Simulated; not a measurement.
Reaction (formal exchange of groups at the Al–C bond): `[CH3][AlH][C]1(O)BC1` + `COCS` → `[CH3][AlH][CH2]S` + `COC1(O)BC1`

Gas-phase electronic energies from the program, PBE0-D4/def2-TZVP geometries. CCSD(T)/CBS is the MP2 limit (def2-TZVPP, def2-QZVPP) plus CCSD(T) − MP2 in def2-TZVPP, frozen cores. This one scheme is used for every species. Each species was taken in one conformer, which may not be the lowest. Close contacts that the SMILES don't draw, and that count in the energies: S···Al 2.50 Å in `[CH3][AlH][CH2]S`.

| species | CCSD(T)/CBS(def2) energy (Eh) |
| --- | --- |
| `[CH3][AlH][C]1(O)BC1` | -460.88256 |
| `COCS` | -552.63889 |
| `[CH3][AlH][CH2]S` | -720.11252 |
| `COC1(O)BC1` | -293.41954 |

**Question.** Work out ΔE.

**Answer.** ΔE = (-720.11252) + (-293.41954) − (-460.88256) − (-552.63889) = -0.01061 Eh = -27.9 kJ/mol.

Largest T1 diagnostic among the species: 0.014.

From PBE to PBE0 (25 % exact exchange), in def2-TZVPP and without D4, ΔE moves by −6.4 kJ/mol. In def2-TZVPP, CCSD(T) changes the Hartree–Fock value by +16.8 kJ/mol (the triples alone add +4.3 kJ/mol) and MP2 changes it by +18.3 kJ/mol.

Wall times of runs on species here: CCSD(T)/def2-TZVPP single point (4 runs), 7 s to 9.4 min each. They ran on 2 to 4 threads of various AMD EPYC, Arm Neoverse and Intel Xeon processors, plus one NVIDIA H100 GPU for one of the runs. Shared hosts and GPUs; development build.
